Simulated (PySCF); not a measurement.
Level of theory: B3LYP-D3(BJ)/def2-TZVP run with PySCF. All species are isolated molecules in the gas phase. One relaxed conformer stands for a flexible species; it need not be the lowest. B3LYP has the VWN-RPA correlation part, as in Gaussian. Excitations are Tamm–Dancoff values on a coarser integration grid. The basis has no diffuse functions, so Rydberg states are missing or too high.

Reference species (SMILES): `C1C(SC)C1` (C–S–C–C torsion 76°) (neutral, multiplicity 1).

```
Property                  Value
----------------------  -------
S1 oscillator strength    0.001
S1–T1 gap (TDA)         0.49 eV
```

Changed species: `[AlH2][CH]1CC1` (X = AlH2; the reference has X = methylthio).

Q: What does the change do to the S1 oscillator strength and S1–T1 gap (TDA)?

A: the S1 oscillator strength is nearly the same; the S1–T1 gap (TDA) decreases by 0.22 eV, to 0.27 eV.
